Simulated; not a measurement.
Species: Pa22+. Configuration: [Xe] 4f14 5d1.

Method: Dirac Kohn-Sham, B86b exchange with PBE correlation, spin-unpolarised, spherical densities, point nucleus; open shells fill j = l - 1/2 first; computed with a radial shooting solver on a logarithmic mesh with Libxc functionals.

Energy parts (hartree):
| part | energy |
|---|---|
| total | -27127.7552 |
| kinetic | 33135.6674 |
| electron-nucleus | -68627.0967 |
| Hartree | 8814.9848 |
| exchange-correlation | -451.3108 |

Orbitals (lengths in bohr, moments of r in powers of bohr):
1s1/2: occ. 2; eigenvalue (hartree) -4164.351; <r> 0.01386; <r^2> 0.0002695
2s1/2: occ. 2; eigenvalue (hartree) -789.8071; <r> 0.05743; <r^2> 0.003979
2p1/2: occ. 2; eigenvalue (hartree) -761.8214; <r> 0.04659; <r^2> 0.002750
2p3/2: occ. 4; eigenvalue (hartree) -628.4608; <r> 0.05668; <r^2> 0.003916
3s1/2: occ. 2; eigenvalue (hartree) -212.3467; <r> 0.1494; <r^2> 0.02571
3p1/2: occ. 2; eigenvalue (hartree) -199.6907; <r> 0.1405; <r^2> 0.02313
3p3/2: occ. 4; eigenvalue (hartree) -169.0028; <r> 0.1586; <r^2> 0.02926
3d3/2: occ. 4; eigenvalue (hartree) -148.9989; <r> 0.1368; <r^2> 0.02197
3d5/2: occ. 6; eigenvalue (hartree) -142.7333; <r> 0.1422; <r^2> 0.02361
4s1/2: occ. 2; eigenvalue (hartree) -67.08064; <r> 0.3244; <r^2> 0.1189
4p1/2: occ. 2; eigenvalue (hartree) -61.39667; <r> 0.3228; <r^2> 0.1187
4p3/2: occ. 4; eigenvalue (hartree) -53.36884; <r> 0.3584; <r^2> 0.1458
4d3/2: occ. 4; eigenvalue (hartree) -44.31796; <r> 0.3548; <r^2> 0.1449
4d5/2: occ. 6; eigenvalue (hartree) -42.82618; <r> 0.3653; <r^2> 0.1534
4f5/2: occ. 6; eigenvalue (hartree) -30.94251; <r> 0.3528; <r^2> 0.1452
4f7/2: occ. 8; eigenvalue (hartree) -30.55103; <r> 0.3579; <r^2> 0.1492
5s1/2: occ. 2; eigenvalue (hartree) -27.65333; <r> 0.6511; <r^2> 0.4723
5p1/2: occ. 2; eigenvalue (hartree) -25.34869; <r> 0.6699; <r^2> 0.5016
5p3/2: occ. 4; eigenvalue (hartree) -23.14336; <r> 0.7288; <r^2> 0.5928
5d3/2: occ. 1; eigenvalue (hartree) -19.58387; <r> 0.7742; <r^2> 0.6731
5d5/2: occ. 0; eigenvalue (hartree) -19.19322; <r> 0.7906; <r^2> 0.7015

The highest occupied level is 5d3/2 at -532.90 eV. For comparison, the ionisation energy in NIST's Atomic Spectra Database is 546 eV (theoretical). In exact Kohn-Sham theory the highest level is minus the ionisation energy, but local and semilocal functionals leave it too shallow, through self-interaction and a potential that decays too fast; potentials with the right tail come closer. The density falls to 0.001 e/bohr^3 at r = 1.66 bohr.

Beside tabulated values, note that spin-unpolarised runs miss the spin-polarisation part of the exchange energy of open shells.

Cost: the calculation behind this took 0.18 s of wall time on one thread (processor not recorded).
